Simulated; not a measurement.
A nudged elastic band was laid between two geometries of Al2H6O2 (10 atoms, charge 0, multiplicity 1).

The calculation used an electronic-structure code, RKS B3LYP-D4/def2-SVP.

```yaml
movable_images: 7
climbing_image: yes
spring: 5.0 eV/Å²
optimiser: quadratic models (default)
start_path: through a guess of the saddle point
force_threshold: 0.05 eV/Å
iteration_limit: 60
end_points: relaxed
```

Image 0:

```xyz
10
Properties=species:S:1:pos:R:3
Al -0.070 0.300 0.270
O -0.567 -0.873 1.487
H -1.212 -1.574 1.366
H 1.474 0.294 -0.143
H -1.171 0.753 -0.788
O -0.039 1.558 1.793
Al 1.059 2.842 2.267
H 1.398 2.920 3.801
H 1.500 3.786 1.096
H -0.396 0.868 2.395
```

Image 8:

```xyz
10
Properties=species:S:1:pos:R:3
Al 0.115 0.483 0.184
O -0.503 -0.812 1.615
H -1.444 -1.046 1.588
H 1.359 -0.210 -0.513
H -1.266 0.679 -0.591
O 0.470 1.643 1.446
Al 1.043 3.037 2.226
H 0.964 3.064 3.810
H 1.616 4.257 1.394
H -0.376 -0.224 2.384
```

Task: Which bonds break or form, and what moves?

Result: Bonds broken: O6–H10. Bonds formed: O2–H10.

Task: Give the energies along the band, and the barrier.

Result: It converged. The highest image is number 4 of 0 to 8, 17.3 kJ/mol above the first end and 33.6 kJ/mol above the last; the last end lies 16.3 kJ/mol below the first. A vibrational analysis at the climbing image gives one clearly imaginary mode, 985i cm⁻¹: a first-order saddle point. The orbitals stay closed-shell, which can raise the energy where a bond breaks towards radicals; this wasn't checked here.

```csv
image,path coordinate (Å),energy (kJ/mol),O6–H10 (Å),O2–H10 (Å)
0,0.00,0.0,0.98,1.97
1,0.41,-0.1,0.99,1.93
2,0.83,0.3,0.99,1.84
3,1.25,3.1,1.01,1.68
4,1.66,17.3,1.20,1.26
5,1.93,0.7,1.49,1.06
6,2.19,-11.8,1.77,1.00
7,2.46,-15.5,2.01,0.98
8,2.72,-16.3,2.25,0.98
```

Task: What is the geometry of the highest image?

Result: 
```xyz
10
Properties=species:S:1:pos:R:3
Al -0.011 0.388 0.097
O -0.425 -0.735 1.540
H -1.309 -1.082 1.712
H 1.337 0.001 -0.635
H -1.315 0.854 -0.682
O 0.313 1.424 1.644
Al 0.985 2.824 2.397
H 0.961 2.868 3.974
H 1.553 3.953 1.456
H -0.113 0.379 2.040
```

Task: What are the harmonic wavenumbers there?

Result: 985i, 86, 114, 133, 386, 439, 462, 502, 534, 599, 627, 628, 704, 768, 805, 851, 971, 1273, 1879, 1917, 1941, 1962, 1974, 3867 cm⁻¹.

The band took 28 iterations and about 11 core-minutes.

Run time: 5.9 min on 2 threads of Arm Neoverse V1, on a shared host, peak memory 0.19 GiB.
